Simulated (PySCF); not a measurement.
Compound: C₆H₁₃OP.
Structure used (GFN2-xTB), in Å, numbered top down from 1:
```
atom  x, y, z in Å
C1     2.866   -0.973    0.387
O2     1.653   -0.273    0.306
C3     1.132   -0.228   -0.996
P4    -0.467    0.741   -1.020
C5     0.105    2.209   -0.053
C6    -1.307   -0.157    0.345
C7    -2.787    0.036    0.512
C8    -2.262   -1.260   -0.012
H9     3.634   -0.510   -0.246
H10    2.742   -2.019    0.078
H11    3.182   -0.935    1.428
H12    0.930   -1.242   -1.376
H13    1.843    0.252   -1.689
H14   -0.764    2.805    0.218
H15    0.765    2.812   -0.674
H16    0.630    1.887    0.843
H17   -0.707   -0.275    1.241
H18   -3.188    0.064    1.514
H19   -3.295    0.691   -0.180
H20   -2.300   -2.130    0.627
H21   -2.416   -1.480   -1.058
```

Probes without a nucleus sit at each ring's centroid and 1 Å off its mean plane on both sides; NICS is minus the shielding there, NICSzz its component along the normal. Level: GIAO PBE0/pcSseg-1 (PySCF, non-relativistic, gas phase) on the GFN2-xTB geometry, one conformer.

Ring bond lengths (Å), with Mayer bond orders in brackets: C6–C7 1.502 (0.94), C7–C8 1.492 (0.99), C8–C6 1.502 (0.94).

Q: What do the NICS probes read (ppm)?

A: 
```json
{"ring": "C6–C7–C8", "type": "3-membered carbocycle; formal bonds all single", "NICS(0)": "-44.7", "NICS(1), two faces": "-8.7 / -8.7", "NICS(1)zz, two faces": "-21.9 / -24.0", "rms pucker (Å)": "0.00", "centre to ring atoms, mean (Å)": "0.87"}
```

Q: What do they say, and how far can they be read as aromaticity?

A: 
- C6–C7–C8: mean NICS(1)zz -23.0 ppm, shielded. C6, C7, C8 have four or more neighbours, and the NICS criterion for π rings isn't applied. NICS(0) lies 36 ppm below the mean NICS(1).

Q: At the first NICS(1) probe listed for ring C6–C7–C8, 1 Å off the ring, what do the in-plane components average?

A: The isotropic value is a third of the trace: (3 × -8.7 − (-21.9))/2 = -2.1 ppm.

Q: How shielded are the nuclei of the rings and their hydrogens (means over atoms taken as equivalent)?

A: 
```csv
atoms,environment,σ isotropic (ppm),"principal values of the symmetric part, first atom (ppm)"
C6,sp3 carbon bound to phosphorus,177.5,"142.9, 170.0, 219.5"
C7 (×2),three-membered-ring carbon,181.8,"152.4, 179.0, 214.4"
H17,methine hydrogen,30.48,"22.9, 30.1, 38.5"
H18 (×2),methylene hydrogen,31.07,"25.2, 26.5, 41.5"
H19 (×2),methylene hydrogen,31.45,"25.5, 28.6, 40.3"
```

Time and hardware: the PBE0/pcSseg-1 NMR shielding run behind this (21 atoms in its input) needed 28 s on one thread of Intel Xeon 6975P-C, with a peak memory of 1 GiB. The host was shared with other jobs.
